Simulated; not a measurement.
The same ligand exchange along the group F, Cl, Br.

Computed with an electronic-structure code on PBE0-D4/def2-TZVP structures; ΔE is electronic, products minus reactants. CCSD(T)/CBS adds triple-zeta CCSD(T) − MP2 to the extrapolated MP2 energy (def2 sets, frozen cores). This one scheme is used for every species. DFT in def2-TZVPP. For Br outer-core shells are correlated without core-valence functions, which leaves a few kJ/mol of doubt a bond. Scalar relativity is left out up to krypton. One conformer a species, not always the lowest.

```json
{"reaction": "`CO[Si](C)(O)F` + NH₃ → `CO[Si](C)(N)O` + H–F", "PBE-D4 (eV)": "0.97", "MP2/CBS(def2) (eV)": "0.97", "ωB97X-V (eV)": "1.04", "ωB97M-V (eV)": "1.03"}
{"reaction": "`CO[Si](C)(O)Cl` + NH₃ → `CO[Si](C)(N)O` + HCl", "PBE-D4 (eV)": "0.57", "MP2/CBS(def2) (eV)": "0.57", "ωB97X-V (eV)": "0.53", "ωB97M-V (eV)": "0.53"}
{"reaction": "`CO[Si](C)(O)Br` + NH₃ → `CO[Si](C)(N)O` + HBr", "PBE-D4 (eV)": "0.53", "MP2/CBS(def2) (eV)": "0.56", "ωB97X-V (eV)": "0.47", "ωB97M-V (eV)": "0.47"}
```

Give the CCSD(T)/CBS values in the same order. (Best estimate.)

The program gave: 1.00, 0.53, 0.50 eV.

Largest T1 diagnostic: 0.011, for `CO[Si](C)(O)F`.

Wall-clock times of runs on species here (2 to 15 atoms): B97M-V/def2-TZVPP single point (4 runs), 0.45 to 1.4 s each on 2 threads; PBE0-D4/def2-TZVP relaxation (8 runs), 0.65 to 51 s each on 2 threads, plus one NVIDIA H100 GPU for 4 of the runs. The processor was AMD EPYC 7R13 (where recorded). Some hosts and some GPUs were shared with other jobs. The program was a development build.
